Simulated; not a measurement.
PBE against PBE0 for [H3O4Si]−, multiplicity 1. Each level is taken at its own relaxed geometries (where no basis is named, def2-TZVPD; DFT functionals carry a dispersion term only where D3 is named).

The structure compared is the lowest at PBE0 among those that both levels reach and that pass the checks made (modes over 15 cm⁻¹, clear bonding, no singlet with degenerate open orbitals and, where defined, T1 under 0.022 for singlets or 0.03 for open shells and <S²> within 0.1 of the pure value). Its geometry at PBE0:

```xyz
8

O     -1.2177     0.8088     0.7601
Si    -0.0665     0.0438     0.0414
O     -0.5596    -1.2214    -0.9554
O      0.8928     0.9839    -0.9752
O      1.0560    -0.6865     1.0632
H     -1.4605    -1.4361    -0.7076
H      0.4038     1.7894    -1.1526
H      0.9519    -0.2818     1.9261
```
Charge -1, spin multiplicity 1.

| quantity | PBE | PBE0 | PBE − PBE0 |
|---|---|---|---|
| all-planar Cs saddle (flat SiO4) above the C3 minimum (kcal/mol) | 58.9 | 65.8 | -6.9 |
| mean O–H bond (Å) | 0.971 | 0.959 | +0.012 |
| shortest O–Si bond (Å) | 1.575 | 1.558 | +0.018 |
| longest O–Si bond (Å) | 1.706 | 1.685 | +0.022 |
| highest mode (cm⁻¹) | 3748 | 3916 | -168 |
| harmonic zero-point energy (kcal/mol) | 27.56 | 28.79 | -1.23 |

The Cs saddle was relaxed from a flat drawing, and symmetry holds all eight atoms in one plane. Its imaginary mode lies mostly on H atoms, but its height is mainly the cost of flattening the tetrahedral silicon, not an O–H torsion barrier. Energy differences are electronic, without zero-point terms. The ab initio and DFT runs are restricted. Only some starts were tried; other isomers or loose complexes may lie lower. Modes are matched by rank, not by symmetry. 

PBE0 is itself an approximate functional, so these are differences between two approximations. Differences are taken before rounding.
Bonds are judged by distance (1.2 times the sum of covalent radii, 1.32 for bridging hydrogen, 1.5 where pieces are held stiffly; atoms across a flat four-ring of two O, N, S or halogen bridges, and doubly bridged s-block atoms, are not joined).
